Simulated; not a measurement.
Problem. Numerical settings for neutral lawrencium, [Rn] 5f14 7s2 7p1. All-electron calculation, scalar-relativistic Kohn-Sham, PBE, spin-polarised, spherical densities, finite nucleus; open shells are filled with parallel spins first (spin-orbit coupling, left out, can overturn this in heavy ions); Fermi nuclear charge, rms radius 5.95 fm (estimated from 0.836 A^(1/3) + 0.57 fm). Program: a radial shooting solver on a logarithmic mesh with Libxc functionals. The defaults (mesh step 0.008 in ln r, mesh end at 40 bohr or more with all orbitals vanishing there, Anderson mixing 0.5 over 9 steps, residual threshold near 1e-9 with the energy settled to 1e-9 hartree or 1e-11 of itself, here a cap of 100 iterations) give E = -37491.985 hartree and 7p at -2.120 eV in 15 iterations. Run on one thread of a shared host, so times are rough (Arm Neoverse N1): 0.49 s of CPU time, 0.49 s wall, 15 iterations on 2440 mesh points. One setting is changed at a time: mesh step in ln r 0.012; mesh step in ln r 0.05; mesh step in ln r 0.08; mesh end (bohr) 1; mesh end (bohr) 400; residual threshold 1e-16; residual threshold 0.01; mixing 2.5; linear mixing, mixing 0.5; linear mixing, mixing 1; mixing history 3; iteration cap 5. Which runs fail to converge, and which converge to a wrong energy?

Solution. Not converged within the cap: mesh step in ln r 0.08; residual threshold 1e-16; linear mixing, mixing 1; iteration cap 5. Settled on a wrong energy, with an occupied level pushed above zero by the early mesh end: mesh end (bohr) 1 (+516 hartree). Apart from these: no run marked as converged misses the energy by more than 1 mhartree.
